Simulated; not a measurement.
Reactions of F$_{2}$H$_{7}$N$_{3}$Si$_{2}$ (`N[SiH](F)N[SiH](N)F`).

Program: an electronic-structure code. Geometries: PBE0-D4/def2-TZVP. ΔE: electronic, gas phase. CBS: MP2 limit from def2 TZ/QZ plus the TZ coupled-cluster correction, frozen cores. This one scheme is used for every species. One conformer a species, not always the lowest.

(1) Order these by ΔE at CCSD(T)/CBS, lowest first. (Estimate.)
A. `N[Si@H](F)N[Si@H](N)F` + H₂ → `N[SiH2]N[SiH](N)F` + H–F
B. `N[Si@H](F)N[Si@H](N)F` + `CBCl` → `N[SiH](F)BCl` + `CN[SiH](N)F`
C. `N[Si@H](F)N[Si@H](N)F` + `CBOC` → `CBO[SiH](N)F` + `CN[SiH](N)F`
D. `N[Si@H](F)N[Si@H](N)F` + `CN(C)C` → `CN(C)[SiH](N)F` + `CN[SiH](N)F`
E. `N[Si@H](F)N[Si@H](N)F` + `N[SiH2]S[SiH](N)O` → `N[SiH2]S[SiH](N)F` + `N[Si@H](O)N[Si@@H](N)F`
F. `N[Si@H](F)N[Si@H](N)F` → `N[SiH](N)F` + `N[Si]F`
G. `N[Si@H](F)N[Si@H](N)F` + H₂O → `N[Si@H](O)N[Si@@H](N)F` + H–F
H. `N[Si@H](F)N[Si@H](N)F` + H₂ → `N[SiH2]F` + `N[SiH](N)F`

Largest T1 diagnostic: 0.014, for `N[Si]F`.

Results:

(1) C (-9.2 kcal/mol), E (+1.9 kcal/mol), D (+7.6 kcal/mol), G (+10.0 kcal/mol), H (+14.9 kcal/mol), A (+34.2 kcal/mol), B (+48.4 kcal/mol), F (+51.6 kcal/mol).

Wall-clock times of runs on species here: PBE0-D4/def2-TZVP vibrational analysis (10 runs), 0.15 s to 2.5 min each. They ran on 2 to 4 threads of Intel Xeon 6975P-C or Intel Xeon Platinum 8488C (where recorded). Some shared hosts; development build.
